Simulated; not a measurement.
Al, 13 electrons, occupied as [Ne] 3s2 3p1.

All-electron calculation, scalar-relativistic Kohn-Sham, exchange-only LDA, spin-polarised, spherical densities, finite nucleus; open shells are filled with parallel spins first; Fermi nuclear charge, rms radius 3.061 fm. Program: a radial shooting solver on a logarithmic mesh with Libxc functionals.

Energy parts (hartree):
part                  energy
total             -240.81027
kinetic            241.63519
electron-nucleus  -578.47693
Hartree            112.52262
exchange           -16.49115

Orbitals (lengths in bohr, moments of r in powers of bohr):
| orbital | occ. | eigenvalue (hartree) | <1/r> |
|---|---|---|---|
| 1s up | 1 | -55.20387 | 12.59 |
| 1s down | 1 | -55.20212 | 12.59 |
| 2s up | 1 | -3.89207 | 2.328 |
| 2s down | 1 | -3.88967 | 2.328 |
| 2p up | 3 | -2.50402 | 2.205 |
| 2p down | 3 | -2.50088 | 2.206 |
| 3s up | 1 | -0.26616 | 0.5268 |
| 3s down | 1 | -0.23016 | 0.5338 |
| 3p up | 1 | -0.08595 | 0.3784 |
| 3p down | 0 | -0.04819 | 0.3744 |
| 4s up | 0 | -0.00827 | 0.1297 |

The highest occupied level is 3p up at -2.339 eV. The spin density at the nucleus is -0.1547 e/bohr^3 (1s -0.0286, 2s -0.0063, 3s -0.1197). Spin moment in Bohr magnetons: 1. Summed over all electrons, <r^2> = 34.63 bohr^2, which gives a Langevin (diamagnetic) susceptibility term of -27.4 x 10^-6 cm^3/mol. For comparison, the ionisation energy in NIST's Atomic Spectra Database is 5.986 eV (measured). In exact Kohn-Sham theory the highest level is minus the ionisation energy, but local and semilocal functionals leave it too shallow, through self-interaction and a potential that decays too fast; potentials with the right tail come closer. The electron density at the nucleus is 1490 e/bohr^3 (large components only).

The calculation behind this took 0.17 s (wall time) on one thread of Arm Neoverse N1. The host was shared with other jobs, which can slow a run.
